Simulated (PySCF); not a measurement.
Input for PySCF:
```python
from pyscf import gto, scf, dft

mol = gto.M(
    atom='''
C    -0.000000   -0.000000   -1.175248
Cl    0.000000    0.000000    0.414794
''',
    basis='def2-svpd',
    charge=0,
    spin=1,
    verbose=4,
)

mf = dft.UKS(mol)
mf.xc = 'b97m_v'
mf.kernel()
```

Q: What does this run give for the Mulliken (on the basis functions themselves) charges in atom order, <S^2>, nuclear repulsion energy, dipole moment, HOMO energy?

A: 
```yaml
Mulliken (on the basis functions themselves) charges in atom order: C1 0.19, Cl2 -0.19
"<S^2>": 0.755
nuclear_repulsion_energy: 33.9463 Eh
dipole_moment: 1.80 D
HOMO energy: -4.98 eV
```

These values belong to the state on which the SCF converged, which isn't shown to be the lowest.
